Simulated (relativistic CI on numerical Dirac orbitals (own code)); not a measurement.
Computed by Dirac-Coulomb-Breit CI, orbitals from a KLI potential per configuration, QED by a radiative potential, unscaled Slater integrals (own radial code, finite nucleus).

Configurations in the expansion (outside the closed core [Kr] 4d10 4f14): 5s2.5p6.5d6, 5s2.5p6.5d5.5f, 5s2.5p5.5d7, 5s2.5p6.5d5.5g, 5s2.5p6.5d5.6s, 5s2.5p5.5d6.5f, 5s.5p6.5d7, 5s2.5p6.5d4.5f.6s, 5s2.5p6.5d5.6p, 5s2.5p5.5d6.5g, 5s.5p6.5d6.5f, 5s2.5p6.5d4.6s.6p, 5s2.5p6.5d5.7s, 5s2.5p6.5d5.8s, 5s2.5p6.5d4.6s2, 5s2.5p6.5d3.5f.6s2, 5s2.5p6.5d3.5g.6s2, 5s2.5p5.5d4.5f.6s2, 5p6.5d8, 5p5.5d9, 5p5.5d8.5f. Double excitations out of closed p, d and f shells are left out; levels of such configurations are missing from the list, as are those of other unlisted configurations, and high levels can miss mixing partners. These lack a partner that the ground configuration has and come out too high: 5s2.5p5.5d6.5g.

At this charge energies of transitions that change n are usually good to better than 1 %, and those within a shell (Δn = 0) to a few per cent.

Outline of the computed level scheme of Og XLV. Lowest level of each configuration: 5s2.5p6.5d6 3F_4 at 0.000 eV; 5s2.5p6.5d5.5f 3H°_4 at 231.537 eV; 5s2.5p5.5d7 5G°_6 at 240.110 eV.

Some strong electric-dipole decays among the lowest 45 levels: 5s2.5p5.5d7 3G°_5 → 5s2.5p6.5d6 5D_4 (7.4e+09 s⁻¹); 5s2.5p5.5d7 3D°_3 → 5s2.5p6.5d6 5D_3 (6.3e+09 s⁻¹); 5s2.5p5.5d7 3G°_5 → 5s2.5p6.5d6 3F_4 (5.2e+09 s⁻¹).

LS names give the leading component of a level, which can be under half, so a name can repeat, a term be missing and a line seem to break the LS rules.

Timing: the calculation behind this took 19 s of wall time on one thread of Arm Neoverse V1. The host was shared, so the time is rough.
